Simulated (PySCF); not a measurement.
## Steps of a relaxation of [Pr(ox)]+

[Pr(ox)]+ (singlet in the valence; each metal's 4f electrons, 2 of them, lie in its core potential, out of spins and levels). PySCF 2.14.0, RKS PBE0, Pr lcecp-1-SVP with ECP48, O def2-SVP, C def2-SVP; non-relativistic Hamiltonian with scalar-relativistic core potentials where named; density fitting; no spin-orbit coupling. Origin of the start: template. Columns: position (Å) and force (eV/Å). Energies are counted from the last step; some of the 8 steps are shown. Forces carry noise of the integration grid, about 0.01 to 0.03 eV/Å.

Run from Python with OMP_NUM_THREADS=2. Where DIIS fails, smearing, a level shift and second-order steps follow.
It took 37 s on 2 threads of Arm Neoverse V2, on a shared host, from the converged density of the start.

```xyz
7
step 0  E = 2.906 eV
Pr    0.0000    0.0000   -1.2646     0.00    0.00    6.49
O     1.3300    0.0000    0.8935    -0.40    0.00   -5.02
O    -1.3300    0.0000    0.8935     0.40    0.00   -5.02
C     0.7800    0.0000    2.0435     0.52    0.00    4.99
C    -0.7800    0.0000    2.0435    -0.52    0.00    4.99
O     1.3500    0.0000    3.1435    -1.16    0.00   -3.21
O    -1.3500    0.0000    3.1435     1.16    0.00   -3.21
```

```xyz
7
step 2  E = 0.151 eV
Pr    0.0000    0.0000   -0.8797     0.00    0.00   -0.56
O     1.2673    0.0000    0.7373    -0.12    0.00    1.92
O    -1.2673    0.0000    0.7373     0.12    0.00    1.92
C     0.7829    0.0000    2.0856    -0.45    0.00   -2.23
C    -0.7829    0.0000    2.0856     0.45    0.00   -2.23
O     1.4084    0.0000    3.0652     0.89    0.00    0.59
O    -1.4084    0.0000    3.0652    -0.89    0.00    0.59
```

```xyz
7
step 5  E = 0.000 eV
Pr    0.0000    0.0000   -0.8726     0.00    0.00   -0.02
O     1.2588    0.0000    0.7795    -0.04    0.00    0.02
O    -1.2588    0.0000    0.7795     0.04    0.00    0.02
C     0.7839    0.0000    2.0653     0.08    0.00   -0.03
C    -0.7839    0.0000    2.0653    -0.08    0.00   -0.03
O     1.4452    0.0000    3.0398    -0.03    0.00    0.02
O    -1.4452    0.0000    3.0398     0.03    0.00    0.02
```

Question: Where does the relaxation end?

Answer: It converges at step 7 in C2v:
```xyz
7
step 7  E = 0
Pr    0.0000    0.0000   -0.8738
O     1.2578    0.0000    0.7794
O    -1.2578    0.0000    0.7794
C     0.7849    0.0000    2.0647
C    -0.7849    0.0000    2.0647
O     1.4436    0.0000    3.0410
O    -1.4436    0.0000    3.0410
```

Question: How did the contacts change?

Answer: 
| contact | start (Å) | end (Å) |
| --- | --- | --- |
| Pr1–O2 (ox) | 2.535 | 2.077 |


An lcecp potential fixes the number of 4f electrons, so in runs with it no electron can move into or out of that shell.
